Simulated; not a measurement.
`O=C=[N][SnH3]` at its PBE0-D4/def2-TZVP geometry, where that method's forces vanish. The species carries charge 0 and has multiplicity 1. Sn: def2 effective core potential.

```xyz
7

O     0.5495   -2.9909    0.1085
C     0.3652   -1.8632    0.3540
N     0.1839   -0.7221    0.6756
Sn   -0.2080    1.0815   -0.1509
H    -1.4326    1.7433    0.8208
H     1.2493    1.9499   -0.0545
H    -0.7073    0.8016   -1.7534
```

Question: What forces (eV/Å) does PBE-D4/def2-TZVPP give on these atoms? (Best estimate.)

Answer: Computed: 
```
O1   0.226 -1.374 -0.272
C2  -0.043  0.213 -0.074
N3  -0.121  0.873  0.478
Sn4 -0.035  0.155 -0.075
H5  -0.130  0.069  0.108
H6   0.159  0.094  0.014
H7  -0.056 -0.031 -0.178
```

Wall-clock time of a run on this molecule: PBE0-D4/def2-TZVP vibrational analysis, 49 s. It ran on 4 threads of Arm Neoverse V2. Shared host; development build.
